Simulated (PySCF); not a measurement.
## Exact mass, isotope pattern and composition

Species: Pt(PH3)2(C2F4) (`F[C]1(F)=[C](F)(F)->[Pt]<-1(<-[PH3])<-[PH3]`).

Calculated from tabulated atomic weights, isotope masses and abundances; no fragmentation.

Question: Find the molar and monoisotopic masses of C2H6F4P2Pt.

Answer: For C2H6F4P2Pt, with standard atomic weights, 1 × 195.084 + 2 × 30.974 + 6 × 1.008 + 2 × 12.011 + 4 × 18.998 = 363.094 g/mol. From the most abundant isotopes (195Pt, 31P, 1H, 12C, 19F), 1 × 194.964791 + 2 × 30.973762 + 6 × 1.007825 + 2 × 12.000000 + 4 × 18.998403 = 362.9529 u.

Question: Work out the cluster of the molecular ion M+•, one line a nominal mass.

Answer: 
```
nominal mass  m/z (centroid)  relative intensity
         360        359.9486                 2.3
         362        361.9502                95.4
         363        362.9524               100.0
         364        363.9526                75.2
         365        364.9560                 1.6
         366        365.9554                20.7
         367        366.9589                 0.5
```

Cut off at 0.1 %. One electron mass, 0.00055 u, is taken off. Abundances used (%; other tables differ somewhat): 190Pt 0.014, 192Pt 0.782, 194Pt 32.967, 195Pt 33.832, 196Pt 25.242, 198Pt 7.163; 1H 99.9885, 2H 0.0115; 12C 98.93, 13C 1.07.

Question: Count the protons, neutrons and electrons of the monoisotopic species, and give its exact less its nominal mass.

Answer: 162 protons, 201 neutrons and 162 electrons; 362.9529 − 363 = -0.0471 u.

Question: What share of all molecules is the monoisotopic species?

Answer: 0.33832 × 1^2 × 0.999885^6 × 0.9893^2 × 1^4 = 33.09 %.

Question: What resolving power m/Δm just matches the spacing of the species with one 196Pt and with one 13C?

Answer: They lie 0.00319 u apart at mass 363.95, so m/Δm is about 110000.

Run time: the PBE0-D3(BJ)/def2-SVP geometry optimisation behind this (15 atoms in its input) took 3 min of wall time on one thread of Arm Neoverse V1, with a peak memory of 0.83 GiB. The host was shared, so the time is rough.
